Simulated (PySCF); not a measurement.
Geometry (Å), X unknown:
```csv
atom,x,y,z
C1,-1.77,0.35,-0.16
N2,-0.56,0.62,0.11
C3,0.40,-0.36,-0.06
C4,1.70,-0.18,0.20
X5,2.43,1.41,0.83
H6,-2.54,1.12,-0.03
H7,-2.10,-0.65,-0.52
H8,0.09,-1.35,-0.44
H9,2.42,-0.98,0.05
```

Total charge 0, multiplicity 1, PBE0-D3(BJ)/def2-SVP geometry.

GIAO shieldings of the other atoms, PBE0, dyall-v2z on X and pcJ-1 elsewhere, two-component X2C with screened spin–orbit coupling, gas phase (PySCF).

| atoms | spin-free (ppm) | with spin–orbit (ppm) |
| --- | --- | --- |
| N2 | -132.1 | -131.7 |
| C1 | 24.5 | 25.8 |
| C3 | 31.6 | 33.6 |
| C4 | 45.2 | 61.0 |
| H6 | 23.98 | 23.82 |
| H7 | 23.82 | 23.64 |
| H8 | 24.43 | 24.22 |
| H9 | 25.12 | 25.00 |

The difference holds spin–orbit coupling.

What is X, and roughly what is its own shielding with spin–orbit coupling?

Results:

X is bromine (Br); σ = 2440 ppm at X5. The compound is `C=N/C=C\Br`, C3H4BrN.

Of two timed runs behind this (PBE0/pcJ-1 Br:dyall-v2z NMR shielding; inputs of 9 atoms), the shorter needed 33 s of wall time and the longer 1.7 min, on one thread of Arm Neoverse V1. The hosts were shared with other jobs.
